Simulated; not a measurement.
Gas-phase electronic energies from the program, PBE0-D4/def2-TZVP geometries. CCSD(T)/CBS adds triple-zeta CCSD(T) − MP2 to the extrapolated MP2 energy (def2 sets, frozen cores). DFT in def2-TZVPP. B3LYP here is the variant with VWN-RPA as its local correlation; programs differ in this. For Ga outer-core shells are correlated without core-valence functions, which leaves a few kJ/mol of doubt a bond. Scalar relativity is left out up to krypton. Each species was taken in one conformer, which may not be the lowest.

Reaction (cleavage of the Si–Ga bond): `C[SiH](N)[GaH2]` + `O[SiH3]` → `C[SiH](N)O[SiH3]` + `[GaH3]`

```csv
level,ΔE (kcal/mol)
PBE-D4,-24.9
r2SCAN,-29.8
B3LYP,-29.7
MP2/def2-TZVPP,-31.4
```

(1) What does CCSD(T)/CBS give? (An estimate is asked.)

Largest T1 diagnostic among the species: 0.013.

Results:

(1) The program gave: -29.8 kcal/mol. The listed levels differ from it by 4.9, 0.0, 0.1, -1.6 kcal/mol.

From PBE to PBE0 (25 % exact exchange), in def2-TZVPP and without D4, ΔE moves by −2.3 kcal/mol. In def2-TZVPP, CCSD(T) changes the Hartree–Fock value by +5.9 kcal/mol (the triples alone add +0.7 kcal/mol) and MP2 changes it by +4.9 kcal/mol.

CCSD(T)/CBS has its own doubt, a few kJ/mol and more with outer-core shells, so smaller differences from it don't rank the levels.

Wall times of runs on species here: PBE0-D4/def2-TZVP relaxation (4 runs), 2.3 s to 1.7 min each. They ran on 2 to 4 threads of AMD EPYC 7R13 or Arm Neoverse V1 (where recorded), plus one NVIDIA H100 GPU for one of the runs. Some shared hosts and GPUs; development build.
